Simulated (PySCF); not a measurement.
PySCF job for GaH3O2Se, SMILES [OH][Ga]([OH])[SeH], PBE/def2-TZVP. Coordinates come from a PBE0-D3(BJ)/def2-SVP optimisation. Other conformers were not sampled.

```python
import numpy as np
from pyscf import gto, scf, dft, lo
from pyscf.data import radii
from pyscf.prop.polarizability import rks as pol

mol = gto.M(
    atom='''
    Ga    0.00260187    0.75591183   -0.00000000
    O     1.43340173    1.81459497    0.00000001
    H     2.28358900    1.36422538   -0.00000001
    O    -1.57683488    1.56773998    0.00000000
    H    -1.50206231    2.52848325    0.00000001
    Se    0.05019110   -1.55318547    0.00000000
    H    -1.42121689   -1.57634916    0.00000000
    ''',
    basis='def2-TZVP',
    charge=0,
    spin=0,
    symmetry=True,
    max_memory=1600,
    verbose=4,
)
mf = dft.RKS(mol, xc='pbe').density_fit(auxbasis='def2-universal-jkfit')
mf.grids.level = 3
mf.conv_tol = 1e-10
mf.max_cycle = 100
mf.kernel()
mf.analyze()

# [left out here: the lines that compute and print the populations, bond orders and multipoles]
```

It prints:

```
PySCF version 2.14.0

[INPUT] verbose = 4
[INPUT] num. atoms = 7
[INPUT] num. electrons = 84
[INPUT] charge = 0
[INPUT] spin (= nelec alpha-beta = 2S) = 0
[INPUT] symmetry True subgroup None
[INPUT] Mole.unit = angstrom
[INPUT] Symbol           X                Y                Z      unit          X                Y                Z       unit  Magmom
[INPUT]  1 Ga     0.002601870000   0.755911830000   0.000000000000 AA    0.004916821712   1.428466333019   0.000000000000 Bohr   0.0
[INPUT]  2 O      1.433401730000   1.814594970000   0.000000010000 AA    2.708736696178   3.429087520313   0.000000018897 Bohr   0.0
[INPUT]  3 H      2.283589000000   1.364225380000  -0.000000010000 AA    4.315357791069   2.578012340381  -0.000000018897 Bohr   0.0
[INPUT]  4 O     -1.576834880000   1.567739980000   0.000000000000 AA   -2.979786066861   2.962599196731   0.000000000000 Bohr   0.0
[INPUT]  5 H     -1.502062310000   2.528483250000   0.000000010000 AA   -2.838486387932   4.778140853050   0.000000018897 Bohr   0.0
[INPUT]  6 Se     0.050191100000  -1.553185470000   0.000000000000 AA    0.094847432891  -2.935095158954   0.000000000000 Bohr   0.0
[INPUT]  7 H     -1.421216890000  -1.576349160000   0.000000000000 AA   -2.685710685706  -2.978868189088   0.000000000000 Bohr   0.0

nuclear repulsion = 535.985757492258
point group symmetry = Cs
symmetry origin: [-6.74902208e-10 -4.04941333e-09  1.79973917e-09]
symmetry axis x: [1.00000000e+00 3.05108289e-10 1.67335790e-09]
symmetry axis y: [-3.05108291e-10  1.00000000e+00  1.00212092e-09]
symmetry axis z: [-1.67335790e-09 -1.00212092e-09  1.00000000e+00]
num. orbitals of irrep A' = 121
num. orbitals of irrep A" = 55
number of shells = 66
number of NR pGTOs = 319
number of NR cGTOs = 176
basis = def2-TZVP
ecp = {}


[settings echo left out]
init E= -4476.87427715654
HOMO (A") = -0.269923524171591  LUMO (A') = -0.0999874567379209  gap/eV = 4.62420
cycle= 1 E= -4477.63576120298  delta_E= -0.761  |g|= 1.67  |ddm|= 2.35
HOMO (A") = -0.0549140240514339  LUMO (A') = -0.0345644223778694  gap/eV = 0.55374
cycle= 2 E= -4474.87459429079  delta_E= 2.76  |g|= 3.96  |ddm|= 3.25
HOMO (A") = -0.17662730888732  LUMO (A') = -0.0692365510091122  gap/eV = 2.92225
cycle= 3 E= -4477.93573167551  delta_E= -3.06  |g|= 0.611  |ddm|= 2.89
HOMO (A") = -0.241194173622209  LUMO (A') = -0.0620120278094386  gap/eV = 4.87579
cycle= 4 E= -4478.00695247299  delta_E= -0.0712  |g|= 0.327  |ddm|= 0.674
HOMO (A") = -0.235778059065369  LUMO (A') = -0.0720182683221518  gap/eV = 4.45613
cycle= 5 E= -4478.02119228936  delta_E= -0.0142  |g|= 0.0995  |ddm|= 0.252
HOMO (A") = -0.2322887907698  LUMO (A') = -0.0664596094155519  gap/eV = 4.51244
cycle= 6 E= -4478.02271850138  delta_E= -0.00153  |g|= 0.0282  |ddm|= 0.0875
HOMO (A") = -0.230938637624323  LUMO (A') = -0.0670737561128144  gap/eV = 4.45899
cycle= 7 E= -4478.02288100805  delta_E= -0.000163  |g|= 0.0164  |ddm|= 0.0268
HOMO (A") = -0.230777753511967  LUMO (A') = -0.0672958153156753  gap/eV = 4.44857
cycle= 8 E= -4478.02292721728  delta_E= -4.62e-05  |g|= 0.0046  |ddm|= 0.0109
HOMO (A") = -0.230922615228654  LUMO (A') = -0.0671900542019181  gap/eV = 4.45539
cycle= 9 E= -4478.02293323599  delta_E= -6.02e-06  |g|= 0.000696  |ddm|= 0.00453
HOMO (A") = -0.230835832743419  LUMO (A') = -0.0671779519163683  gap/eV = 4.45336
cycle= 10 E= -4478.02293333589  delta_E= -9.99e-08  |g|= 0.000417  |ddm|= 0.000958
HOMO (A") = -0.230876599724712  LUMO (A') = -0.0671945599363573  gap/eV = 4.45402
cycle= 11 E= -4478.02293336936  delta_E= -3.35e-08  |g|= 6.42e-05  |ddm|= 0.000357
HOMO (A") = -0.230867230936377  LUMO (A') = -0.067189291840756  gap/eV = 4.45390
cycle= 12 E= -4478.02293337034  delta_E= -9.8e-10  |g|= 8.33e-06  |ddm|= 6.83e-05
HOMO (A") = -0.230866850098711  LUMO (A') = -0.0671897482697251  gap/eV = 4.45388
cycle= 13 E= -4478.02293337036  delta_E= -1.36e-11  |g|= 6.67e-06  |ddm|= 1.07e-05
HOMO (A") = -0.230867682670811  LUMO (A') = -0.0671895690126767  gap/eV = 4.45391
Extra cycle  E= -4478.02293337035  delta_E= 3.64e-12  |g|= 1.11e-05  |ddm|= 1.16e-05
converged SCF energy = -4478.02293337035
**** SCF Summaries ****
Total Energy =                       -4478.022933370353712
Nuclear Repulsion Energy =             535.985757492258131
One-electron Energy =                -7306.378198545362466
Two-electron Energy =                 2292.369507682750736
Two-electron Coulomb Energy =         2472.112684632734272
DFT Exchange-Correlation Energy =     -179.743176949983734
HOMO-LUMO gap [eV] =                     4.453908333776938
Wave-function symmetry = A'
occupancy for each irrep:     A'   A"
                              31   11
**** MO energy ****
MO #1 (A' #1), energy= -452.109707097316 occ= 2
MO #2 (A' #2), energy= -370.947631069645 occ= 2
MO #3 (A' #3), energy= -57.4218463844266 occ= 2
MO #4 (A' #4), energy= -51.5705068134676 occ= 2
MO #5 (A' #5), energy= -51.5696198275775 occ= 2
MO #6 (A" #1), energy= -51.5675951235005 occ= 2
[...]
MO #170 (A' #115), energy= 6.53672213084636 occ= 0
MO #171 (A' #116), energy= 6.66240935042164 occ= 0
MO #172 (A' #117), energy= 6.7180769186127 occ= 0
MO #173 (A' #118), energy= 6.85928812757704 occ= 0
MO #174 (A' #119), energy= 6.92420425172651 occ= 0
MO #175 (A' #120), energy= 43.0657523715188 occ= 0
MO #176 (A' #121), energy= 43.1052114890443 occ= 0
 ** Mulliken pop on meta-lowdin orthogonal AOs  **
 ** Mulliken pop  **
pop of  0 Ga 1s           1.99997
pop of  0 Ga 2s           1.99957
pop of  0 Ga 3s           1.99585
pop of  0 Ga 4s           0.86459
pop of  0 Ga 5s           0.00842
pop of  0 Ga 6s           0.00084
pop of  0 Ga 2px          1.99995
pop of  0 Ga 2py          1.99995
pop of  0 Ga 2pz          1.99995
pop of  0 Ga 3px          1.99982
pop of  0 Ga 3py          1.99981
pop of  0 Ga 3pz          1.99986
pop of  0 Ga 4px          0.38950
pop of  0 Ga 4py          0.49834
pop of  0 Ga 4pz          0.40960
pop of  0 Ga 5px          0.01163
pop of  0 Ga 5py          0.01494
pop of  0 Ga 5pz          0.00237
pop of  0 Ga 6px          0.00023
pop of  0 Ga 6py          0.00032
pop of  0 Ga 6pz          0.00011
pop of  0 Ga 3dxy         1.99604
pop of  0 Ga 3dyz         1.99852
pop of  0 Ga 3dz^2        1.99577
pop of  0 Ga 3dxz         1.99905
pop of  0 Ga 3dx2-y2      1.99763
pop of  0 Ga 4dxy         0.00268
pop of  0 Ga 4dyz         0.00393
pop of  0 Ga 4dz^2        0.00120
pop of  0 Ga 4dxz         0.00561
pop of  0 Ga 4dx2-y2      0.00466
pop of  0 Ga 5dxy         0.00140
pop of  0 Ga 5dyz         0.00309
pop of  0 Ga 5dz^2        0.00080
pop of  0 Ga 5dxz         0.00425
pop of  0 Ga 5dx2-y2      0.00287
pop of  0 Ga 6dxy         0.00119
pop of  0 Ga 6dyz         0.00022
pop of  0 Ga 6dz^2        0.00015
pop of  0 Ga 6dxz         0.00028
pop of  0 Ga 6dx2-y2      0.00084
pop of  0 Ga 4f-3         0.00127
pop of  0 Ga 4f-2         0.00060
pop of  0 Ga 4f-1         0.00083
pop of  0 Ga 4f+0         0.00130
pop of  0 Ga 4f+1         0.00058
pop of  0 Ga 4f+2         0.00040
pop of  0 Ga 4f+3         0.00110
pop of  1 O 1s            1.99993
pop of  1 O 2s            1.66116
pop of  1 O 3s            0.00281
pop of  1 O 4s            0.00067
pop of  1 O 5s            0.00006
pop of  1 O 2px           1.41942
pop of  1 O 2py           1.72463
pop of  1 O 2pz           1.84921
pop of  1 O 3px           0.00397
pop of  1 O 3py           0.00370
pop of  1 O 3pz           0.00481
pop of  1 O 4px           0.00021
pop of  1 O 4py           0.00032
pop of  1 O 4pz           0.00009
pop of  1 O 3dxy          0.00362
pop of  1 O 3dyz          0.00174
pop of  1 O 3dz^2         0.00220
pop of  1 O 3dxz          0.00009
pop of  1 O 3dx2-y2       0.00145
pop of  1 O 4dxy          0.00025
pop of  1 O 4dyz          0.00015
pop of  1 O 4dz^2         0.00027
pop of  1 O 4dxz          0.00001
pop of  1 O 4dx2-y2       0.00010
pop of  1 O 4f-3          0.00034
pop of  1 O 4f-2          0.00000
pop of  1 O 4f-1          0.00011
pop of  1 O 4f+0          0.00010
pop of  1 O 4f+1          0.00020
pop of  1 O 4f+2          0.00003
pop of  1 O 4f+3          0.00005
pop of  2 H 1s            0.64137
pop of  2 H 2s            0.00620
pop of  2 H 3s            0.00584
pop of  2 H 2px           0.00067
pop of  2 H 2py           0.00152
pop of  2 H 2pz           0.00185
pop of  3 O 1s            1.99993
pop of  3 O 2s            1.66395
pop of  3 O 3s            0.00279
pop of  3 O 4s            0.00069
pop of  3 O 5s            0.00006
pop of  3 O 2px           1.71424
pop of  3 O 2py           1.42864
pop of  3 O 2pz           1.84640
pop of  3 O 3px           0.00406
pop of  3 O 3py           0.00344
pop of  3 O 3pz           0.00454
pop of  3 O 4px           0.00039
pop of  3 O 4py           0.00016
pop of  3 O 4pz           0.00009
pop of  3 O 3dxy          0.00198
pop of  3 O 3dyz          0.00048
pop of  3 O 3dz^2         0.00231
pop of  3 O 3dxz          0.00146
pop of  3 O 3dx2-y2       0.00320
pop of  3 O 4dxy          0.00021
pop of  3 O 4dyz          0.00002
pop of  3 O 4dz^2         0.00029
pop of  3 O 4dxz          0.00015
pop of  3 O 4dx2-y2       0.00014
pop of  3 O 4f-3          0.00033
pop of  3 O 4f-2          0.00001
pop of  3 O 4f-1          0.00023
pop of  3 O 4f+0          0.00010
pop of  3 O 4f+1          0.00007
pop of  3 O 4f+2          0.00002
pop of  3 O 4f+3          0.00004
pop of  4 H 1s            0.64160
pop of  4 H 2s            0.00637
pop of  4 H 3s            0.00577
pop of  4 H 2px           0.00154
pop of  4 H 2py           0.00065
pop of  4 H 2pz           0.00183
pop of  5 Se 1s           1.99997
pop of  5 Se 2s           1.99959
pop of  5 Se 3s           1.99861
pop of  5 Se 4s           1.74513
pop of  5 Se 5s           0.00201
pop of  5 Se 6s           0.00163
pop of  5 Se 2px          1.99998
pop of  5 Se 2py          1.99998
pop of  5 Se 2pz          1.99998
pop of  5 Se 3px          1.99974
pop of  5 Se 3py          1.99975
pop of  5 Se 3pz          1.99980
pop of  5 Se 4px          1.17393
pop of  5 Se 4py          1.39287
pop of  5 Se 4pz          1.85064
pop of  5 Se 5px          0.00842
pop of  5 Se 5py          0.00347
pop of  5 Se 5pz          0.00096
pop of  5 Se 6px          0.00043
pop of  5 Se 6py          0.00043
pop of  5 Se 6pz          0.00027
pop of  5 Se 3dxy         1.99974
pop of  5 Se 3dyz         1.99980
pop of  5 Se 3dz^2        1.99979
pop of  5 Se 3dxz         1.99979
pop of  5 Se 3dx2-y2      1.99968
pop of  5 Se 4dxy         0.00285
pop of  5 Se 4dyz         0.00303
pop of  5 Se 4dz^2        0.00498
pop of  5 Se 4dxz         0.00154
pop of  5 Se 4dx2-y2      0.00778
pop of  5 Se 5dxy         0.00047
pop of  5 Se 5dyz         0.00029
pop of  5 Se 5dz^2        0.00031
pop of  5 Se 5dxz         0.00015
pop of  5 Se 5dx2-y2      0.00057
pop of  5 Se 6dxy         0.00003
pop of  5 Se 6dyz         0.00001
pop of  5 Se 6dz^2        0.00004
pop of  5 Se 6dxz         0.00001
pop of  5 Se 6dx2-y2      0.00003
pop of  5 Se 4f-3         0.00018
pop of  5 Se 4f-2         0.00002
pop of  5 Se 4f-1         0.00045
pop of  5 Se 4f+0         0.00050
pop of  5 Se 4f+1         0.00050
pop of  5 Se 4f+2         0.00005
pop of  5 Se 4f+3         0.00025
pop of  6 H 1s            0.88809
pop of  6 H 2s            0.00682
pop of  6 H 3s            0.00093
pop of  6 H 2px           0.00325
pop of  6 H 2py           0.00041
pop of  6 H 2pz           0.00085
 [note: PySCF takes these on meta-Lowdin orbitals]
 ** Mulliken atomic charges  **
charge of    0Ga =      0.77810
charge of    1O =     -0.68170
charge of    2H =      0.34256
charge of    3O =     -0.68044
charge of    4H =      0.34223
charge of    5Se =     -0.20040
charge of    6H =      0.09965
Dipole moment(X, Y, Z, Debye):  0.89988, -0.08284, -0.00000
Mulliken charges [ 0.4851 -0.4877  0.3054 -0.486   0.3084 -0.2704  0.1451] spin [0. 0. 0. 0. 0. 0. 0.]
lowdin charges [-0.2004 -0.1766  0.1677 -0.1729  0.1731  0.1284  0.0806] spin [0. 0. 0. 0. 0. 0. 0.]
meta_lowdin charges [ 0.7781 -0.6817  0.3426 -0.6804  0.3422 -0.2004  0.0997] spin [0. 0. 0. 0. 0. 0. 0.]
IAO charges [ 0.8673 -0.7322  0.3609 -0.7321  0.3601 -0.2149  0.0908] spin [0. 0. 0. 0. 0. 0. 0.]
bond order Ga1-O2: Mayer 1.157, Wiberg (Lowdin) 1.584
bond order Ga1-H3: Mayer 0.022, Wiberg (Lowdin) 0.102
bond order O2-H3: Mayer 0.893, Wiberg (Lowdin) 1.042
bond order Ga1-O4: Mayer 1.177, Wiberg (Lowdin) 1.586
bond order Ga1-H5: Mayer 0.021, Wiberg (Lowdin) 0.105
bond order O4-H5: Mayer 0.890, Wiberg (Lowdin) 1.035
bond order Ga1-Se6: Mayer 1.134, Wiberg (Lowdin) 1.711
bond order Ga1-H7: Mayer 0.012, Wiberg (Lowdin) 0.108
bond order Se6-H7: Mayer 0.951, Wiberg (Lowdin) 0.982
dipole / D [ 0.8999 -0.0828 -0.    ] traceless quadrupole (Buckingham) / D A [[ 2.5403 -0.7745 -0.    ]
 [-0.7745 -0.6805 -0.    ]
 [-0.     -0.     -1.8598]]
ESP charges [ 0.6443 -0.6774  0.4115 -0.7129  0.4471 -0.2843  0.1717]
Isotropic polarizability 62.119989995
Polarizability anisotropy 29.6504601547
```

Self-consistency was reached.
